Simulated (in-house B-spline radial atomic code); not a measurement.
**PBE hybrid excitations of Ac³⁺**

Method: PBE hybrid with 0.8 exact exchange. Computed with an all-electron radial atomic-structure program (B-spline basis): linear response of the closed shell [Xe] 4f14 5d10 6s2 6p6 with the functional's adiabatic kernel; scalar-relativistic (spin-free one-electron X2C), finite nucleus, no spin-orbit coupling, no double excitations, S, P, D and F terms only; shells from n = 4 respond. Only terms of natural parity with L up to 3 were computed.

Spin-orbit coupling is strong here, so these LS terms don't match observed levels.

Command:
```bash
python run_td.py task.json out
```
Settings (radii: box in bohr, nucleus in fm):
```
Z                        89
electrons                86
configuration            [Xe] 4f14 5d10 6s2 6p6
hamiltonian              x2c
method                   pbeh
box_radius               23.08
exact_exchange_fraction  0.8
rms_radius               5.66974
intervals                71
```

Cost of the run: 4.4 s on 1 thread of Intel(R) Xeon(R) 6975P-C (Granite Rapids) (shared host).

The lowest states, in the order of their Tamm-Dancoff energies; the method's threshold (minus the highest occupied level) is 46.57 eV. Labels give the largest channel, * marks a mixed state, and oscillator strengths are full-response dipole values. Semilocal kernels can invert the small singlet-triplet splittings of Rydberg terms. Energies in eV:

```tsv
state	full response	Tamm-Dancoff	oscillator strength
6p → 6d 3P	?	?	-
6p → 6d 3F	20.182	20.349	-
6p → 5f 3D	20.549	20.602	-
6p → 6d 1F	21.598	21.639	-
6p → 7s 3P	?	?	-
6p → 7s 1P	22.922	22.942	0.506
6p → 5f 1D	23.905	24.157	-
6p → 6d 1P	24.816	25.445	5.97
6p → 7p 3S	27.036	27.059	-
6p → 7p 3D	27.832	27.847	-
```

(1) Where does 6p → 7s 3P lie?

(2) Where does 6p → 6d 3P lie?

(3) How large is the singlet-triplet splitting of 6p → 6d (F terms) in Tamm-Dancoff?

(4) What polarisabilities and dispersion coefficient does the method give?

Results:

(1) At 22.573 eV in full response, 22.586 eV in Tamm-Dancoff.

(2) At 19.712 eV in full response, 19.783 eV in Tamm-Dancoff.

(3) 1.29 eV, from the unrounded values.

(4) Dipole 9.708 bohr³, quadrupole 39.63 bohr⁵, C6 76.71 hartree·bohr⁶ for two such species.
